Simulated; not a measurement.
Reaction (silylene formation by 1,1-elimination): `C[SiH2][SiH](O)O` → `C[SiH3]` + `O[Si]O`

Gas-phase electronic energies from the program, PBE0-D4/def2-TZVP geometries. CCSD(T)/CBS adds triple-zeta CCSD(T) − MP2 to the extrapolated MP2 energy (def2 sets, frozen cores). This one scheme is used for every species. Each species was taken in one conformer, which may not be the lowest.

`C[SiH2][SiH](O)O`:

Z-matrix (Å, degrees):
```
C
Si 1 1.877
H 1 1.092 2 110.9
H 1 1.092 2 110.2 3 119.6
H 1 1.092 2 111.0 3 -120.3
Si 2 2.337 1 111.1 3 -61.2
H 2 1.490 1 110.4 3 178.0
H 2 1.492 1 110.4 3 59.2
O 6 1.650 2 108.7 1 -170.5
O 6 1.649 2 105.1 1 -49.2
H 6 1.498 2 114.7 1 69.8
H 9 0.958 6 117.8 2 -147.4
H 10 0.958 6 118.6 2 170.9
```

`C[SiH3]`:

```xyz
8

C     0.051    0.001    0.986
Si   -0.046   -0.001   -0.882
H    -0.717   -0.646    1.414
H    -0.095    1.008    1.381
H     1.025   -0.359    1.324
H     0.151   -1.375   -1.418
H     1.004    0.880   -1.464
H    -1.373    0.492   -1.341
```

`O[Si]O`:

Z-matrix (Å, degrees):
```
O
Si 1 1.642
H 1 0.964 2 117.5
O 2 1.663 1 99.4 3 0.0
H 4 0.960 2 116.1 1 180.0
```

```tsv
species	SCS-MP2/def2-TZVPP energy (Eh)
`C[SiH2][SiH](O)O`	-771.24632
`C[SiH3]`	-330.65577
`O[Si]O`	-440.54953
```

(1) Work out ΔE.

Largest T1 diagnostic among the species: 0.015.

Results:

(1) ΔE = (-330.65577) + (-440.54953) − (-771.24632) = 0.04102 Eh = +107.7 kJ/mol. CCSD(T)/CBS gives +113.9 kJ/mol.

The D4 term adds +16.0 kJ/mol with B3LYP and +9.1 kJ/mol with PBE0; it sums over pairs of atoms, weighted by their polarisabilities, and B3LYP, whose exchange is more repulsive, gets the larger term. From PBE to PBE0 (25 % exact exchange), in def2-TZVPP and without D4, ΔE moves by +13.3 kJ/mol.

B3LYP here is the variant with VWN-RPA as its local correlation; programs differ in this.

Wall times of runs on species here (5 to 13 atoms): PBE0-D4/def2-TZVPP single point (3 runs), 0.6 to 1.5 s each on 2 to 4 threads, plus one NVIDIA H100 GPU for one of the runs; PBE0-D4/def2-TZVP vibrational analysis (2 runs), 16 to 18 s each on 2 to 4 threads. They ran on AMD EPYC 7R13 or Arm Neoverse V2 (where recorded). Some hosts and some GPUs were shared with other jobs. The program was a development build.
